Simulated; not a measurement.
The numbers below are computed, except where a source is named.
All-electron atom: Pu LXII in [Ar] 3d10 4s2 4p3 (the NIST ground configuration). Code: a radial shooting solver on a logarithmic mesh with Libxc functionals. Model: scalar-relativistic Kohn-Sham, PBE, spin-polarised, spherical densities, finite nucleus; open shells are filled with parallel spins first (spin-orbit coupling, left out, can overturn this in heavy ions); Fermi nuclear charge, rms radius 5.8948 fm.

Normalised radial functions P(r) = r R(r), r in bohr:

r,3d up,4s down,4p down
0.001547,0.0004,0.4598,0.0283
0.001967,0.0007,0.5197,0.0413
0.002481,0.0013,0.5762,0.0594
0.003154,0.0025,0.6276,0.0862
0.003977,0.0045,0.6629,0.1228
0.005056,0.0085,0.6736,0.1756
0.006428,0.0158,0.6434,0.2484
0.008106,0.0287,0.5597,0.3418
0.01031,0.0526,0.4006,0.4652
0.013,0.0934,0.1674,0.6087
0.01652,0.1660,-0.1502,0.7710
0.021,0.2881,-0.5108,0.9201
0.02649,0.4761,-0.8278,1.0045
0.03367,0.7693,-1.0051,0.9592
0.04246,1.1649,-0.9005,0.7129
0.05398,1.6795,-0.4191,0.2057
0.06862,2.2346,0.3735,-0.4964
0.08654,2.6793,1.1396,-1.1415
0.11,2.8635,1.4376,-1.3998
0.1387,2.6410,0.8687,-0.9337
0.1764,2.0164,-0.4881,0.2625
0.2224,1.2425,-1.8083,1.5552
0.2828,0.5636,-2.2905,2.2089
0.3595,0.1757,-1.7112,1.8318
0.4533,0.0362,-0.8142,0.9767
0.5763,0.0039,-0.2216,0.3057
0.7268,0.0002,-0.0340,0.0552
0.9239,0.0000,-0.0022,0.0045

3d up: eigenvalue -7316.4 eV, 0 radial nodes, <r> = 0.131 bohr, 90 % of the charge inside 0.201 bohr. 4s down: eigenvalue -4541.6 eV, 3 radial nodes at r = 0.0148, 0.0617, 0.163 bohr, <r> = 0.279 bohr, 90 % of the charge inside 0.395 bohr. 4p down (empty): eigenvalue -4120.0 eV, 2 radial nodes at r = 0.0582, 0.169 bohr, <r> = 0.292 bohr, 90 % of the charge inside 0.416 bohr.

Timing: the calculation behind this took 0.24 s of wall time on one thread (processor not recorded).
